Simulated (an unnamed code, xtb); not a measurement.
One start, two levels: NbF5 (intended: SMILES [F][Nb]([F])([F])([F])[F]), bond Nb1-F6 stretched by 1.4 A.

```xyz
6

Nb     0.1958    -0.1222     0.0298
F      0.8106     0.4627    -1.5772
F      0.5613     0.8177     1.5414
F     -0.7814    -1.6518     0.1271
F      1.6926    -1.0664     0.2603
F     -2.4788     1.5601    -0.3813
```
Charge 0, spin multiplicity 1.

With GFN2-xTB (xtb 6.7.1) the first stationary point (minimum) lies 77.3 kcal/mol below the start; the intended bonds are there; point group D3h.

Task: What does PBE0/def2-TZVP with def2 ECPs, restricted in the unnamed code give from the same start?

Result: The same connectivity: the first stationary point (minimum) lies 106.0 kcal/mol below the start; the intended bonds are there; point group D3h.
Distances (Å): Nb1–F2 1.831, Nb1–F3 1.831, Nb1–F4 1.831, Nb1–F5 1.864, Nb1–F6 1.864; angles (°): F2–Nb1–F3 120.0, F2–Nb1–F4 120.0, F2–Nb1–F5 90.0, F2–Nb1–F6 90.0, F3–Nb1–F4 120.0, F3–Nb1–F5 90.0, F3–Nb1–F6 90.0, F4–Nb1–F5 90.0, F4–Nb1–F6 90.0, F5–Nb1–F6 180.0.  Bonds are judged by distance (1.2 times the sum of covalent radii, 1.32 for bridging hydrogen, 1.5 where pieces are held stiffly; atoms across a flat four-ring of two O, N, S or halogen bridges, and doubly bridged s-block atoms, are not joined).
